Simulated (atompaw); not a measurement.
# Pseudopotential generation for californium (Cf): PAW (atompaw), PBE, scalar-relativistic.

| Quantity | Value |
| --- | --- |
| Element | Cf |
| Generator | atompaw 4.2.0.5 |
| Type | PAW |
| Functional | PBE |
| Relativity | scalar-relativistic |
| Frozen core | [Xe] 4f14 5d10 |
| Valence charge | 20 |
| Reference configuration | 5f10 6s2 6p6 6d0 7s2 7p0 |
| Partial waves | 6s (bound): rc 1.90 bohr; 7s (bound): rc 1.90 bohr; 6p (bound): rc 1.80 bohr; 7p (bound, empty): rc 3.00 bohr; 6d (bound, empty): rc 3.00 bohr; 6d channel at 5.1 Ry: rc 3.00 bohr; 5f (bound): rc 1.20 bohr; 5f channel at 0.15 Ry: rc 1.20 bohr |
| Local potential | troulliermartins scheme with l = 4 at 0 Ry, radius 2.00 bohr |
| Core correction | smooth core density matched at 1.70 bohr |
| Augmentation charge | sinc compensation charge, radius 2.35 bohr; PAW radius 3.00 bohr; waves and projectors: custom rrkj gramschmidtortho |

Task: Is a potential produced?

Result: No. atompaw 4.2.0.5 stopped with "atompaw: The overlap operator has at least one negative eigenvalue!": the overlap operator built from these waves and projectors is not positive definite.

Time and hardware: the atompaw run behind this lasted 20 s of wall time on one thread (processor not recorded).
